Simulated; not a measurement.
The numbers below are computed, except where a source is named.
The lead ion Pb3+, configuration [Xe] 4f14 5d10 6s1. Code: a radial shooting solver on a logarithmic mesh with Libxc functionals. Model: Dirac Kohn-Sham, BLYP, spin-unpolarised, spherical densities, finite nucleus; Fermi nuclear charge, rms radius 5.5012 fm.

Radial electron density D(r) = 4 pi r^2 rho(r):

r (bohr)   D(r) (e/bohr)
0.0007063          7.621
0.0008222          9.557
0.0009496          11.80
0.001105           14.70
0.001277           18.01
0.001486           22.21
0.001716           26.95
0.001998           32.84
0.002308           39.32
0.002665           46.71
0.003103           55.47
0.003583           64.58
0.004171           74.82
0.004817           84.81
0.005608           95.15
0.006477           104.2
0.00754            112.1
0.008708           117.5
0.01006            120.3
0.01171            120.1
0.01352            117.4
0.01574            112.8
0.01818            108.6
0.02116            106.5
0.02444            108.6
0.02845            116.4
0.03286            128.1
0.03795            141.0
0.04418            151.4
0.05102            153.8
0.0594             147.1
0.0686             135.2
0.07986            124.2
0.09223            122.4
0.1074             130.9
0.124              141.9
0.1432             144.5
0.1667             130.9
0.1925             107.5
0.2241             86.91
0.2589             82.46
0.3013             90.79
0.348              97.30
0.4051             90.54
0.4679             71.99
0.5404             51.07
0.6291             35.52
0.7265             28.57
0.8458             25.42
0.9768             22.39
1.137              17.76
1.313              12.81
1.529              8.216
1.766              4.972
2.039              2.787
2.374              1.372
2.741             0.6234
3.192             0.2311
3.686            0.07435
4.291            0.01726
4.955           0.003206
5.769          0.0003768

D(r) has 4 maxima, at r = 0.0107, 0.0494, 0.138, 0.354 bohr, and minima at 0.0213, 0.0879, 0.251 bohr, inside which lie 2.04, 11.02, 30.10 electrons.

Time and hardware: the run behind this took 0.14 s of wall time on one thread (processor not recorded).
